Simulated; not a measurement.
A set of 12 reactions (ligand exchange), with CCSD(T)/CBS values in kJ/mol:

```csv
reaction,ΔE
`[OH][GeH2][GeH2][F]` + HCl → `[F][GeH2][Cl]` + `[OH][GeH3]`,-54.6
`O[SiH](Cl)[Si](O)(O)O` + HBr → `O[SiH](Cl)Br` + `O[SiH](O)O`,-116.3
`C=C[SiH](O)[SiH2]O` + HCl → `O[SiH2][SiH](O)Cl` + `C=C`,-107.2
`OB1CN1` + H–F → `FB1CN1` + H₂O,-9.8
`SS[SiH2]Cl` + `CNC(C)C` → `CC(C)N(C)[SiH2]Cl` + `SS`,-3.9
`C[O][Ga]([OH])[CH2][SiH3]` + HCl → `C[O][Ga]([OH])[Cl]` + `C[SiH3]`,-102.2
`C[SiH](Cl)[SnH3]` + `[SiH3]S` → `[SiH3][S][SnH3]` + `C[SiH2]Cl`,-46.8
`[ZnH][C]1=C[SiH2]1` + `NCF` → `FC[NH][ZnH]` + `C1=C[SiH2]1`,-3.3
`FC[SiH2][NH][AlH2]` + HCl → `[AlH2][NH][SiH2]Cl` + `CF`,-104.9
`[BH2][AlH][BH]O` + `Cl[SiH]1N[SiH2]1` → `BN1[SiH2][SiH]1Cl` + `O[BH][AlH2]`,-142.1
`[OH][In]([SH])[SH]` + H–F → `[OH][In]([F])[SH]` + H₂S,35.5
`CN[SiH](N)S` + NH₃ → `CN[SiH](N)N` + H₂S,6.1
```

Calculated with an electronic-structure code (gas phase, PBE0-D4/def2-TZVP geometries, no zero-point term in ΔE). CCSD(T)/CBS is the MP2 limit (def2-TZVPP, def2-QZVPP) plus CCSD(T) − MP2 in def2-TZVPP, frozen cores. This one scheme is used for every species. Functionals use def2-TZVPP. def2 core potentials past Kr. For Br, Ga, Ge, In, Sn outer-core shells are correlated without core-valence functions, which leaves a few kJ/mol of doubt a bond. Scalar relativity is left out up to krypton. Each species was taken in one conformer, which may not be the lowest. Close contacts that the SMILES don't draw, and that count in the energies: Al···F 2.01 Å in `FC[SiH2][NH][AlH2]`.

Task: Give the mean, mean absolute and largest difference (level minus CCSD(T)/CBS, kJ/mol) for: PBE-D4, r2SCAN-D4, PBE0-D4, ωB97X-V, ωB97M-V, B2PLYP, r2SCAN, PBE0, HF/def2-TZVPP, SCS-MP2/def2-TZVPP, CCSD(T)/def2-TZVPP, HF/def2-QZVPP, MP2/def2-QZVPP, MP2/CBS(def2). (Estimate.)

Result: Computed: 
```
             level   mean  mean absolute  largest
            PBE-D4    5.2            6.4     19.8
         r2SCAN-D4   -0.5            3.7    -10.8
           PBE0-D4    3.2            4.7     12.2
           ωB97X-V   -2.1            3.7    -12.1
           ωB97M-V   -2.2            3.0     -7.6
            B2PLYP   -3.9            4.2    -12.3
            r2SCAN   -1.0            4.1    -12.4
              PBE0    1.7            5.2    -10.3
     HF/def2-TZVPP  -12.5           12.5    -33.6
SCS-MP2/def2-TZVPP   -4.2            4.4     -9.5
CCSD(T)/def2-TZVPP    0.0            2.6      4.7
     HF/def2-QZVPP  -13.2           13.2    -33.6
    MP2/def2-QZVPP   -2.5            4.5    -10.0
     MP2/CBS(def2)   -2.3            4.9    -11.8
```

The largest T1 diagnostic in the set is 0.016, for `[OH][In]([F])[SH]` (customary mark 0.02).

CCSD(T)/CBS is a level of theory with its own doubt, and the functionals carry their triple-zeta basis error, so these figures describe this set and don't rank the functionals.

Wall times of runs on species here (2 to 19 atoms): PBE-D4/def2-TZVPP single point (43 runs), 0.2 to 4 s each on 2 to 4 threads, plus one NVIDIA H100 GPU for 4 of the runs; B97M-V/def2-TZVPP single point (32 runs), 0.45 to 15 s each on 2 to 4 threads, plus one NVIDIA H100 GPU for 2 of the runs; CCSD(T)/def2-TZVPP single point (41 runs), 0.25 s to 9.6 min each on 2 to 4 threads, plus one NVIDIA H100 GPU for 6 of the runs; PBE0-D4/def2-TZVP vibrational analysis (31 runs), 0.8 s to 3.5 min each on 2 to 4 threads, plus one NVIDIA H100 GPU for one of the runs. They ran on various AMD EPYC, Arm Neoverse and Intel Xeon processors (where recorded). Some hosts and some GPUs were shared, so the times are rough. The program was a development build.
